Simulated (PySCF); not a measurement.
First hyperpolarisability: phenylboronic acid, C6H7BO2

Geometry:
```tsv
atom	x (Å)	y (Å)	z (Å)
O1	2.478	-1.210	-0.798
B2	1.919	-0.040	-0.388
O3	2.747	1.020	-0.155
C4	0.360	0.016	-0.204
C5	-0.402	-1.153	-0.358
C6	-1.785	-1.137	-0.197
C7	-2.438	0.054	0.119
C8	-1.702	1.228	0.274
C9	-0.318	1.202	0.113
H10	3.436	-1.135	-0.868
H11	2.287	1.804	0.158
H12	0.111	-2.085	-0.608
H13	-2.360	-2.058	-0.320
H14	-3.523	0.069	0.245
H15	-2.208	2.165	0.518
H16	0.235	2.141	0.234
```

Theory: quadratic response CAM-B3LYP/aug-cc-pVDZ first hyperpolarisability, Taylor convention, gas phase in PySCF 2.14.0. Geometry: PBE0-D3(BJ)/def2-SVP.

Problem. What is the first hyperpolarisability, and how does it disperse?

Solution. In au, Taylor convention; the vector part is βᵢ = ⅓ Σⱼ (βᵢⱼⱼ + βⱼᵢⱼ + βⱼⱼᵢ); β∥ is 3/5 of the vector part along the dipole, the dipole points from − to +:
| process | λ (nm) | β vector norm | β∥ | β HRS | depolarisation ratio |
| --- | --- | --- | --- | --- | --- |
| static β(0;0,0) | ∞ | 47.8 | -11.4 | 50.6 | 1.75 |
| second harmonic β(−2ω;ω,ω) | 1907 | 52.2 | -11.0 | 53.4 | 1.77 |
| Pockels β(−ω;ω,0) | 1907 | 49.2 | -11.2 | – | – |
| second harmonic β(−2ω;ω,ω) | 1064 | 64.5 | -9.9 | 60.5 | 1.83 |
| Pockels β(−ω;ω,0) | 1064 | 52.6 | -11.0 | – | – |

Problem. Which lowest excitations, dipole and polarisabilities go with it?

Solution. S1 5.25 eV (f = 0.008); S2 5.83 eV (f = 0.100); S3 6.42 eV (f = 0.003); dipole 1.24 D; isotropic α 90.9 au static, 91.2 au at 1907 nm, 92.0 au at 1064 nm, 92.2 au at 953.5 nm, 95.6 au at 532 nm.

The PySCF run behind this (16 atoms in its input) took 79 s on one thread of Arm Neoverse V2, with a peak memory of 1.1 GiB. The host was shared, so the time is rough.
